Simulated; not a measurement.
Q: All-electron atom: Fl XXV in [Xe] 4f14 5d(3/2: 4, 5/2: 5) 5f(5/2: 6, 7/2: 5) 6s2 (not the ground configuration). All-electron calculation, Dirac Kohn-Sham, PBE, spin-unpolarised, spherical densities, finite nucleus; Fermi nuclear charge, rms radius 6.1 fm (estimated from 0.836 A^(1/3) + 0.57 fm). Program: a radial shooting solver on a logarithmic mesh with Libxc functionals. Some entries of the table are withheld. Estimate them.

| orbital | occ. | eigenvalue (hartree) | r(max) (bohr) | <r> (bohr) |
|---|---|---|---|---|
| 1s1/2 | 2 | -7405.142 | 0.005021 | 0.009488 |
| 2s1/2 | 2 | -1534.806 | 0.03342 | 0.03886 |
| 2p1/2 | 2 | -1499.896 | 0.02144 | 0.02992 |
| 2p3/2 | 4 | -1058.347 | 0.03384 | 0.04369 |
| 3s1/2 | 2 | -428.2508 | 0.09660 | 0.1033 |
| 3p1/2 | 2 | -410.3400 | 0.08751 | 0.09521 |
| 3p3/2 | 4 | -303.2057 | 0.1115 | 0.1197 |
| 3d3/2 | 4 | (1) | 0.08408 | 0.1019 |
| 3d5/2 | 6 | (2) | 0.08986 | 0.1085 |
| 4s1/2 | 2 | -138.0617 | 0.2141 | 0.2216 |
| 4p1/2 | 2 | (3) | 0.2080 | 0.2167 |
| 4p3/2 | 4 | (4) | 0.2515 | 0.2610 |
| 4d3/2 | 4 | -84.21742 | 0.2374 | 0.2520 |
| 4d5/2 | 6 | -79.33255 | 0.2483 | 0.2635 |
| 4f5/2 | 6 | -60.88665 | 0.2023 | 0.2423 |
| 4f7/2 | 8 | -59.43597 | 0.2069 | 0.2477 |
| 5s1/2 | 2 | (5) | 0.4240 | 0.4340 |
| 5p1/2 | 2 | -46.97759 | 0.4264 | 0.4390 |
| 5p3/2 | 4 | -37.77416 | 0.5051 | 0.5194 |
| 5d3/2 | 4 | -31.68027 | 0.5179 | 0.5403 |
| 5d5/2 | 5 | -30.33389 | 0.5387 | 0.5617 |
| 6s1/2 | 2 | -23.94332 | 0.7945 | 0.8020 |
| 5f5/2 | 6 | (6) | (7) | 0.6052 |
| 5f7/2 | 5 | (8) | (9) | 0.6153 |

A: 
(1) 3d3/2 eigenvalue (hartree): -274.3554
(2) 3d5/2 eigenvalue (hartree): -256.4785
(3) 4p1/2 eigenvalue (hartree): -129.1025
(4) 4p3/2 eigenvalue (hartree): -98.30786
(5) 5s1/2 eigenvalue (hartree): -51.07563
(6) 5f5/2 eigenvalue (hartree): -22.92608
(7) 5f5/2 r(max) (bohr): 0.5611
(8) 5f7/2 eigenvalue (hartree): -22.59247
(9) 5f7/2 r(max) (bohr): 0.5709

Run time: the run behind this took 0.14 s of wall time on one thread (processor not recorded).
